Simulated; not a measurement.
Isolated molecules relaxed with PBE0-D4/def2-TZVP; ΔE leaves out vibrations. CCSD(T)/CBS is the MP2 limit (def2-TZVPP, def2-QZVPP) plus CCSD(T) − MP2 in def2-TZVPP, frozen cores. For Mg outer-core shells are correlated without core-valence functions, which leaves a few kJ/mol of doubt a bond. Each species was taken in one conformer, which may not be the lowest.

`C=[CH][AlH][CH3]` + `C[O][Mg][NH2]` → `C=[CH][AlH][NH2]` + `C[O][Mg][CH3]`  (redistribution)

`C=[CH][AlH][CH3]`:

Z-matrix (Å, degrees):
```
C
Al 1 1.954
H 1 1.092 2 112.4
H 1 1.095 2 111.3 3 -120.9
H 1 1.095 2 111.2 3 120.7
C 2 1.945 1 118.6 3 179.2
H 2 1.592 1 121.6 3 -0.8
C 6 1.336 2 120.8 1 -0.1
H 6 1.091 2 122.8 1 179.9
H 8 1.089 6 121.8 2 -0.0
H 8 1.089 6 123.1 2 180.0
```

`C[O][Mg][NH2]`:

Cartesian coordinates in Å:
```
C -0.954 1.746 -0.867
O -0.350 0.643 -0.312
Mg 0.425 -0.776 0.388
N 1.252 -2.291 1.137
H -1.113 1.626 -1.949
H -0.350 2.656 -0.729
H -1.938 1.943 -0.417
H 0.785 -3.089 1.541
H 2.244 -2.457 1.207
```

`C=[CH][AlH][NH2]`:

```xyz
10

C     1.280    0.211    1.248
C     0.369   -0.731    1.000
Al   -0.882   -0.635   -0.485
N    -0.846    0.778   -1.548
H     1.980    0.152    2.080
H     1.378    1.100    0.629
H     0.359   -1.581    1.685
H    -1.948   -1.764   -0.805
H    -1.459    0.899   -2.338
H    -0.231    1.570   -1.465
```

`C[O][Mg][CH3]`:

Cartesian coordinates in Å:
```
C -0.921 -1.849 1.470
O -0.422 -0.847 0.671
Mg 0.220 0.442 -0.353
C 0.973 1.955 -1.553
H -0.145 -2.282 2.118
H -1.724 -1.487 2.128
H -1.341 -2.675 0.876
H 2.019 2.172 -1.317
H 0.411 2.885 -1.428
H 0.928 1.687 -2.613
```

| species | CCSD(T)/CBS(def2) energy (Eh) |
| --- | --- |
| `C=[CH][AlH][CH3]` | -360.36057 |
| `C[O][Mg][NH2]` | -370.88299 |
| `C=[CH][AlH][NH2]` | -376.44585 |
| `C[O][Mg][CH3]` | -354.81061 |

Question: Work out ΔE.

Answer: ΔE = (-376.44585) + (-354.81061) − (-360.36057) − (-370.88299) = -0.01290 Eh = -33.9 kJ/mol.

Largest T1 diagnostic among the species: 0.012.

At CCSD(T), def2-SVP lies +4.6 kJ/mol from the extrapolated value and def2-TZVPP +1.4 kJ/mol. Leaving LDA and LC-ωPBE aside and taking each functional with its dispersion term where it has one, the values, not all of them listed here, spread over 5.7 kJ/mol, from B97M-V to ωB97X-V.

Wall times of runs on species here (9 to 11 atoms): LC-wPBE/def2-TZVPP single point (2 runs), 2.2 to 3.1 s each; CCSD(T)/def2-SVP single point (4 runs), 2.3 to 6.5 s each; wB97X-V/def2-TZVPP single point (4 runs), 5 to 10 s each; MP2/def2-QZVPP single point (4 runs), 14 to 23 s each; PBE0-D4/def2-TZVP relaxation (4 runs), 17 to 83 s each; PBE0-D4/def2-TZVP vibrational analysis (4 runs), 92 s to 2.9 min each. They ran on 2 to 4 threads of Arm Neoverse N1 or Arm Neoverse V1 (where recorded). Some hosts were shared with other jobs. The program was a development build.
